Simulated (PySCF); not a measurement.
## C4H13NSi2: core ionisation energies

C4H13NSi2.
Bonds: Si1–Si2, Si2–N3, N3–C4, C4–C5, C5–C6, C6–C7, N3–C7. Hydrogens: H8, H9, H10 on Si1; H11, H12 on Si2; H13, H14 on C4; H15, H16 on C5; H17, H18 on C6; H19, H20 on C7.

Computed, not measured: delta-SCF UKS SCAN, pcX-2 on the ionised atom, pcseg-1 elsewhere, spin-free X2C in PySCF 2.14.0. Vertical ΔSCF values, vacuum level as zero.

Q: What binding energy does each computed site have?

A: 
```json
{"atom(s)": "Si2", "bonded to": "N, 2 H and Si", "level": "Si 1s", "binding energy (eV)": "1846.18", "2p1/2 (eV)": "–", "above the level's lowest (eV)": "+0.18", "count": "1"}
{"atom(s)": "Si1", "bonded to": "3 H and Si", "level": "Si 1s", "binding energy (eV)": "1846.00", "2p1/2 (eV)": "–", "above the level's lowest (eV)": "0.00", "count": "1"}
{"atom(s)": "N3", "bonded to": "2 C and Si", "level": "N 1s", "binding energy (eV)": "403.98", "2p1/2 (eV)": "–", "above the level's lowest (eV)": "0.00", "count": "1"}
{"atom(s)": "C4/C7", "bonded to": "N, C and 2 H", "level": "C 1s", "binding energy (eV)": "291.23", "2p1/2 (eV)": "–", "above the level's lowest (eV)": "+0.77", "count": "2"}
{"atom(s)": "C5/C6", "bonded to": "2 C and 2 H", "level": "C 1s", "binding energy (eV)": "290.46", "2p1/2 (eV)": "–", "above the level's lowest (eV)": "0.00", "count": "2"}
{"atom(s)": "Si2", "bonded to": "N, 2 H and Si", "level": "Si 2p3/2", "binding energy (eV)": "106.36", "2p1/2 (eV)": "106.98", "above the level's lowest (eV)": "+0.06", "count": "1"}
{"atom(s)": "Si1", "bonded to": "3 H and Si", "level": "Si 2p3/2", "binding energy (eV)": "106.30", "2p1/2 (eV)": "106.92", "above the level's lowest (eV)": "0.00", "count": "1"}
```

The listed C 1s values span 0.77 eV, from C5/C6 (bonded to 2 C and 2 H) to C4/C7 (bonded to N, C and 2 H). Summing the Pauling electronegativity differences to the bonded atoms, each weighted by its formal bond order, gives -0.70 for the lowest site and -0.21 for the highest.

The 2 Si 1s values lie within 0.18 eV of each other; Gaussian lines of 0.5 eV full width would blend them into one maximum.

The 2 Si 2p3/2 values lie within 0.06 eV of each other.

Q: Give the binding energy of C 1s of C4/C7 in hartree and in kJ/mol.

A: 291.23 eV = 10.7025 Eh = 28099 kJ/mol.

Q: Which effective nuclear charge Zeff reproduces each element's mean 1s value in the hydrogen-like formula E = 13.606 eV × Zeff²?

A: C (Z = 6): mean 290.8 eV, Zeff = 4.62, Z − Zeff = 1.38; N (Z = 7): mean 404.0 eV, Zeff = 5.45, Z − Zeff = 1.55; Si (Z = 14): mean 1846.1 eV, Zeff = 11.65, Z − Zeff = 2.35. Means run over the listed sites, weighted by atom count.

Topologically equivalent atoms share the value of their first member; where this conformer doesn't relate them by symmetry, their own values could differ. The 2p values aren't plain energy differences: one relaxed spin-free 2p hole is combined with a matrix within the shell (ground-state 2p orbital-energy differences and spin–orbit coupling). 2p3/2, the mean of its two sublevels, lies a third of the splitting below the shell's mean and 2p1/2 two thirds above it; the statistical areas are 2:1. 2p1/2 minus 2p3/2 (ligand field included): Si 0.62 eV. Isolated species at its PBE0-D3(BJ)/def2-SVP geometry (one conformer only).

The run took 89 s on an Arm Neoverse V1 with one thread, on a shared host.
